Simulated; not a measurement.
`CS[SiH](O)S` + `[OH][GeH]` → `O[SiH](O)S` + `C[S][GeH]`  (redistribution)

Program: an electronic-structure code. Geometries: PBE0-D4/def2-TZVP. ΔE: electronic, gas phase. CBS: MP2 limit from def2 TZ/QZ plus the TZ coupled-cluster correction, frozen cores. DFT in def2-TZVPP. B3LYP here is the variant with VWN-RPA as its local correlation; programs differ in this. For Ge outer-core shells are correlated without core-valence functions, which leaves a few kJ/mol of doubt a bond. Scalar relativity is left out up to krypton. One conformer a species, not always the lowest.

`CS[SiH](O)S`:

```xyz
11

C    -0.768   -0.925   -1.570
S     0.444   -1.195   -0.241
Si    0.163    0.605    0.841
O     0.749    1.955    0.119
S     1.180    0.346    2.697
H    -0.470   -0.094   -2.207
H    -0.791   -1.839   -2.163
H    -1.761   -0.744   -1.160
H    -1.286    0.880    0.968
H     1.688    1.964   -0.081
H     0.852   -0.953    2.798
```

`[OH][GeH]`:

```xyz
4

O     0.514   -0.025    0.666
Ge   -0.712    0.339   -0.586
H     0.503    0.628    1.371
H    -0.305   -0.942   -1.451
```

`O[SiH](O)S`:

Z-matrix (Å, degrees):
```
Si
O 1 1.629
S 1 2.137 2 115.3
O 1 1.641 2 106.1 3 -122.0
H 1 1.476 2 107.0 3 115.4
H 2 0.959 1 117.6 3 88.8
H 3 1.345 1 94.4 2 -64.7
H 4 0.959 1 116.5 2 161.4
```

`C[S][GeH]`:

```xyz
7

C     0.405   -0.653   -0.826
S    -0.976   -0.019    0.161
Ge   -0.016    1.360    1.565
H     1.350   -0.219   -0.498
H     0.236   -0.405   -1.873
H     0.449   -1.737   -0.720
H    -1.448    1.672    2.192
```

```csv
level,ΔE (kcal/mol),difference from CCSD(T)/CBS
PBE-D4,-18.2,1.5
r2SCAN-D4,-20.1,-0.4
PBE0-D4,-19.3,0.4
B3LYP-D4,-19.5,0.2
ωB97X-V,-17.5,2.2
ωB97M-V,-18.5,1.2
B2PLYP,-19.8,-0.1
PBE,-18.9,0.8
r2SCAN,-20.3,-0.6
PBE0,-19.9,-0.2
B3LYP,-20.4,-0.7
HF/def2-TZVPP,-21.5,-1.8
MP2/def2-TZVPP,-18.9,0.8
SCS-MP2/def2-TZVPP,-18.5,1.2
CCSD/def2-TZVPP,-19.5,0.2
CCSD(T)/def2-TZVPP,-19.2,0.5
HF/def2-QZVPP,-21.4,-1.7
MP2/def2-QZVPP,-19.2,0.5
SCS-MP2/def2-QZVPP,-18.7,1.0
HF/CBS(def2),-21.4,-1.7
MP2/CBS(def2),-19.4,0.3
CCSD/CBS(def2),-19.9,-0.2
CCSD(T)/CBS,-19.7,0
```

Largest T1 diagnostic among the species: 0.016.

From PBE to PBE0 (25 % exact exchange), in def2-TZVPP and without D4, ΔE moves by −1.0 kcal/mol. The D4 term adds +0.9 kcal/mol with B3LYP and +0.6 kcal/mol with PBE0; it sums over pairs of atoms, weighted by their polarisabilities, and B3LYP, whose exchange is more repulsive, gets the larger term.

CCSD(T)/CBS has its own doubt, a few kJ/mol and more with outer-core shells, so smaller differences from it don't rank the levels.

Wall times of runs on species here (4 to 11 atoms): PBE-D4/def2-TZVPP single point (4 runs), 0.88 to 3.1 s each; PBE0-D4/def2-TZVPP single point (4 runs), 1.1 to 4.1 s each; r2SCAN-D4/def2-TZVPP single point (4 runs), 1.7 to 6.5 s each; wB97M-V/def2-TZVPP single point (4 runs), 3.1 to 14 s each; PBE0-D4/def2-TZVP relaxation (4 runs), 7.5 to 51 s each; CCSD(T)/def2-TZVPP single point (4 runs), 5.5 s to 3.3 min each. They ran on 2 to 4 threads of various AMD EPYC and Arm Neoverse processors. The hosts were shared with other jobs. The program was a development build.
